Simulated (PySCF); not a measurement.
Mo(CNMe)(CO)5, C7H3MoNO5 (singlet state).
SMILES: `C[N+]#[C-]->[Mo](<-[C-]#[O+])(<-[C-]#[O+])(<-[C-]#[O+])(<-[C-]#[O+])<-[C-]#[O+]`

The closed-shell ground state was solved at several levels (PySCF, density fitting, gas phase). Geometry: PBE0-D3(BJ)/def2-SVP; no solvent, vibrations or thermal averaging. Atoms past krypton carry effective core potentials; spin–orbit coupling is left out.

```json
{"level": "PBE0/pcSseg-1 (def2-TZVP on Mo)", "basis functions": "276", "total energy (Eh)": "-766.9160", "HOMO (eV)": "-6.53", "LUMO (eV)": "-1.37", "gap (eV)": "5.16", "dipole (D)": "6.19"}
{"level": "CAM-B3LYP/def2-SVPD", "basis functions": "333", "total energy (Eh)": "-766.8942", "HOMO (eV)": "-7.51", "LUMO (eV)": "-0.37", "gap (eV)": "7.14", "dipole (D)": "6.23"}
```

**Question.** Estimate the row for wB97X-D/pcSseg-1 (def2-TZVP on Mo), a basis of 276 functions; the other rows only guide the guess.

**Answer.** Total energy -767.4553 Eh, HOMO -8.04 eV, LUMO 0.31 eV, gap 8.35 eV, dipole 6.27 D.

**Question.** Over all these levels, which gives the widest orbital gap and which the narrowest?

**Answer.** wB97X-D/pcSseg-1 (def2-TZVP on Mo) (range-separated hybrid) has the widest, 8.35 eV, and PBE0/pcSseg-1 (def2-TZVP on Mo) (global hybrid, 25 % exact exchange) the narrowest, 5.16 eV. The two share the basis. From the narrowest to the widest the HOMO moves by -1.51 eV and the LUMO by +1.68 eV.

**Question.** How far do the dipole and the HOMO energy spread over the levels?

**Answer.** The dipole runs from 6.19 to 6.27 D (mean 6.23 D) and the HOMO from -8.04 to -6.53 eV.

Note: wB97X-D ran without an empirical dispersion term, which enters the total energy and its gradient alone.

Wall times with 17 atoms in the input: wB97X-D/pcSseg-1 Mo:def2-TZVP NMR shielding, 51 s; PBE0/pcSseg-1 Mo:def2-TZVP NMR shielding, 56 s; TDDFT CAM-B3LYP/def2-SVPD, 98 s. They ran on 2 threads of Intel Xeon 6975P-C. Each time covers all that its run computed. The hosts were shared with other jobs.
